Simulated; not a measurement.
Input (PBE0/def2-QZVPP): A basis named .json is the Basis Set Exchange file of that set.

Input:
```yaml
crystal:
  periodic: [false, false, false]
  atoms:
    - {symbol: Se, position_ang: [-0.00864249, -0.00762434, 0.27906957]}
    - {symbol: Cl, position_ang: [1.43397138, 1.69849167, -0.18873320]}
    - {symbol: Cl, position_ang: [-1.41668640, -1.68324300, -0.36940595]}
basis:
  gaussian:
    orbitals: def2-QZVPP.json
hamiltonian:
  xc: {name: PBE0}
magnetization: {spin_polarized: true, initial_magnetization: 2}
```

Output:

```
WARN dft: RAYON_NUM_THREADS=1 ignored (pool sized by the plan → 1); use --threads N
Functional definition: PBE0
integrals: 0.17 GiB planned
1290 factors; their error is unknown
mean field: 1.83 GiB planned
mean field evaluation 1: about -90379.9435 eV, gradient 1.4e1 eV
mean field evaluation 2: about -90377.1586 eV, gradient 2.8e1 eV
mean field evaluation 4: about -90380.8831 eV, gradient 7.7e-1 eV
mean field evaluation 8: about -90381.1173 eV, gradient 7.6e-2 eV
mean field evaluation 16: about -90381.1173 eV, gradient 4.6e-4 eV
mean field -90381.11734535 eV, -3321.4447999198 hartree, gradient 7.2e-6 eV, S^2 2.007051; 0 other end points of the search recorded, 0 dependent functions left out
reference -90381.11737024 eV, -3321.4448008348 hartree; 35, 33 occupied and 194, 196 virtual orbitals, 1290 factors
Total energy: -90381.11737024 eV, -3321.4448008348 hartree
```
